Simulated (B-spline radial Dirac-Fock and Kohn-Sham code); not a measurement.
# The free astatine atom: differential elastic cross section for electrons at 91.2 eV

Calculated with a radial finite-basis atomic code, using relativistic (Dirac) partial waves in the static field of the Dirac-Fock atom with Furness-McCarthy exchange, without polarisation or absorption potentials. Below a few hundred eV the neglected polarisation potential matters, most of all at small angles.

```
θ (°)  dσ/dΩ (a₀²/sr)  Sherman function
    5            39.8            -0.007
   10            28.5            -0.015
   15            17.4            -0.024
   20            10.3            -0.025
   25            7.06            -0.002
   30            5.94             0.039
   35            5.29             0.081
   40            4.44             0.120
   45            3.35             0.161
   50            2.28             0.203
   55            1.45             0.225
   60           0.975             0.164
   65           0.846            -0.008
   70           0.964            -0.156
   75            1.20            -0.214
   80            1.42            -0.222
   85            1.54            -0.212
   90            1.54            -0.195
   95            1.43            -0.168
  100            1.28            -0.130
  105            1.11            -0.076
  110           0.980            -0.012
  115           0.874             0.053
  120           0.769             0.106
  125           0.637             0.148
  130           0.464             0.185
  135           0.276             0.219
  140           0.132             0.193
  145           0.112            -0.106
  150           0.287            -0.156
  155           0.687            -0.098
  160            1.28            -0.061
  165            1.97            -0.037
  170            2.62            -0.022
  175            3.09            -0.010
```

The total elastic cross section is 28.3 a₀², the first transport cross section 13.4 a₀² and the second, weighted with (3/2) sin²θ, 17.6 a₀². The mean deflection is ⟨1 − cos θ⟩ = 0.475, and 20 % of the collisions scatter beyond 90°.

On this grid of angles the cross section has minima near 65°, 145°, from interference among the few low partial waves with large phase shifts.

Phase shifts modulo π (rad) for κ = −1 to −5: -1.124, -0.513, -0.278, -0.888, 1.040.
